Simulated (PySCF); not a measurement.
Relaxation of singlet CBr₄

Method: PySCF, PBE, basis C def2-SVP, Br def2-SVP (no relativity, density fitting). A (50,194) grid was used.

A hand-made see-saw start, of C2v symmetry, held to at least that symmetry:

Coordinates in bohr (charge 0 multiplicity 1):
```
C     0.0000    0.0000   -1.2091
Br    0.0000    3.5580   -0.8979
Br    0.0000   -3.5580   -0.8979
Br    2.8144    0.0000    0.9898
Br   -2.8144    0.0000    0.9898
```

Q: What forces act on the atoms at the start (eV/Å)?

A: 
```csv
atom,Fx,Fy,Fz
C1,0.00,0.00,4.32
Br2,0.00,6.11,-4.93
Br3,0.00,-6.11,-4.93
Br4,5.52,0.00,2.76
Br5,-5.52,0.00,2.76
```

Q: What does it relax to?

A: It ends at Td with C–Br 1.957 Å (×4); Br–C–Br 109.5° (×6) (after a last refinement on a finer grid). The frequency run here used a shortcut that can spoil soft modes, so no verdict on minimum or saddle point is given. Other isomers or separated fragments may lie lower.

Q: How much energy is released, and in how many steps?

A: 683.8 kJ/mol in 11 steps.

Of two timed runs behind this (inputs of 5 atoms), the shorter took 36 s of wall time and the longer 62 s, on 4 threads (processor not recorded).
